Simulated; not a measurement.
The numbers below are computed, except where a source is named.
U II, 91 electrons, occupied as [Rn] 5f3 7s2. Code: a radial shooting solver on a logarithmic mesh with Libxc functionals. Model: scalar-relativistic Kohn-Sham, r2SCAN, spin-polarised, spherical densities, finite nucleus; open shells are filled with parallel spins first (spin-orbit coupling, left out, can overturn this in heavy ions); meta-GGA in the generalised Kohn-Sham scheme; Fermi nuclear charge, rms radius 5.8571 fm.

Normalised radial functions P(r) = r R(r), r in bohr:

r,6p up,7s up,5f down
0.002663,0.0102,0.0414,0.0000
0.003667,0.0168,0.0460,0.0000
0.00505,0.0272,0.0481,0.0000
0.0069,0.0428,0.0454,0.0000
0.009502,0.0659,0.0351,0.0001
0.01309,0.0968,0.0145,0.0003
0.01802,0.1320,-0.0162,0.0009
0.02462,0.1595,-0.0495,0.0027
0.0339,0.1577,-0.0713,0.0078
0.04669,0.0958,-0.0574,0.0211
0.06378,-0.0335,0.0022,0.0512
0.08784,-0.1833,0.0799,0.1140
0.121,-0.2132,0.0931,0.2195
0.1653,-0.0213,-0.0081,0.3458
0.2276,0.2640,-0.1318,0.4252
0.3134,0.2584,-0.0791,0.3374
0.4282,-0.1442,0.1271,0.0301
0.5896,-0.4746,0.1849,-0.4181
0.812,-0.1815,-0.0694,-0.7728
1.109,0.4897,-0.3043,-0.8659
1.528,0.8823,-0.1624,-0.7312
2.104,0.7185,0.2671,-0.4943
2.874,0.3465,0.5787,-0.2778
3.958,0.0971,0.5647,-0.1272
5.451,0.0151,0.3093,-0.0450
7.446,0.0012,0.0923,-0.0105
10.25,0.0000,0.0122,-0.0013

6p up: eigenvalue -31.974 eV, 4 radial nodes at r = 0.0595, 0.169, 0.390, 0.888 bohr, <r> = 1.80 bohr, 90 % of the charge inside 2.58 bohr. 7s up: eigenvalue -10.092 eV, 6 radial nodes at r = 0.0154, 0.0632, 0.162, 0.356, 0.759, 1.74 bohr, <r> = 3.69 bohr, 90 % of the charge inside 5.27 bohr. 5f down (empty): eigenvalue -9.138 eV, 1 radial node at r = 0.438 bohr, <r> = 1.49 bohr, 90 % of the charge inside 2.44 bohr.

Cost: the calculation behind this took 0.31 s of wall time on one thread (processor not recorded).
